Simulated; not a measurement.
The numbers below are computed, except where a source is named.
All-electron atom: Mt I in [Rn] 5f14 6d7 7s2 (a chosen configuration; the ground configuration is not known). Level of theory: Dirac Kohn-Sham, PBE, spin-unpolarised, spherical densities, finite nucleus; open shells fill j = l - 1/2 first; Fermi nuclear charge, rms radius 6.02 fm (estimated from 0.836 A^(1/3) + 0.57 fm) (a radial shooting solver on a logarithmic mesh with Libxc functionals).

Radial electron density D(r) = 4 pi r^2 rho(r):

r (bohr)  D(r) (e/bohr)
0.000883          54.43
0.001036          64.34
0.001226          76.12
0.001438          88.63
0.001688          102.3
0.001981          116.8
0.002343          132.7
0.00275           147.8
0.003227          162.1
0.003817          175.2
0.00448           185.0
0.005257          191.0
0.006169          192.6
0.007298          189.5
0.008564          182.7
0.01005           173.9
0.01179           165.9
0.01395           162.2
0.01637           165.7
0.01921           177.2
0.02255           194.0
0.02667           211.1
0.0313            219.4
0.03673           215.3
0.04345           199.8
0.05099           184.9
0.05983           182.3
0.07021           196.1
0.08306           216.5
0.09747           220.9
0.1144            200.3
0.1342            168.5
0.1588            151.7
0.1863            160.8
0.2187            172.1
0.2587            156.5
0.3035            117.3
0.3562            81.82
0.418             68.34
0.4945            68.95
0.5803            65.98
0.681             54.68
0.7991            40.91
0.9453            29.23
1.109             21.21
1.302             15.16
1.528             10.58
1.807             7.152
2.121             4.884
2.489             3.228
2.944             1.927
3.455             1.048
4.054            0.4931
4.758            0.1973
5.628           0.06166
6.605           0.01622
7.751          0.003299
9.096         0.0005064

D(r) has 5 maxima, at r = 0.00602, 0.0323, 0.0929, 0.220, 0.507 bohr, and minima at 0.0141, 0.0566, 0.160, 0.439 bohr, inside which lie 2.22, 10.59, 30.27, 63.66 electrons.

Run time: the run behind this needed 0.18 s on one thread (processor not recorded).
